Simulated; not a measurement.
Reactions of CH6BFGe (`FB[CH2][GeH3]`).

Isolated molecules relaxed with PBE0-D4/def2-TZVP; ΔE leaves out vibrations. CBS: MP2 limit from def2 TZ/QZ plus the TZ coupled-cluster correction, frozen cores. This one scheme is used for every species. Functionals use def2-TZVPP. For As, Ga, Ge outer-core shells are correlated without core-valence functions, which leaves a few kJ/mol of doubt a bond. Scalar relativity is left out up to krypton. One conformer a species, not always the lowest.

```tsv
reaction	ωB97M-V (kJ/mol)	CCSD/CBS(def2) (kJ/mol)
`FB[CH2][GeH3]` + `[AsH3]` → `FB[AsH2]` + `[CH3][GeH3]`	15	12
`FB[CH2][GeH3]` + `N[SiH2]S` → `N[SiH2][S][GeH3]` + `CBF`	-56	-53
`FB[CH2][GeH3]` + `BS` → `BS[CH2][GeH3]` + `BF`	79	77
`FB[CH2][GeH3]` + `[CH2]1[CH2][GaH]1` → `[GeH3][CH]1[CH2][GaH]1` + `CBF`	-45	-42
```

Give the CCSD(T)/CBS values in the same order. (Estimate.)

The calculation gave: 12, -54, 75, -49 kJ/mol.

Largest T1 diagnostic: 0.016, for `[GeH3][CH]1[CH2][GaH]1`.

Wall times of runs on species here: PBE0-D4/def2-TZVP vibrational analysis (11 runs), 2.1 s to 6.4 min each. They ran on 2 to 4 threads of various AMD EPYC and Arm Neoverse processors (where recorded). Some shared hosts; development build.
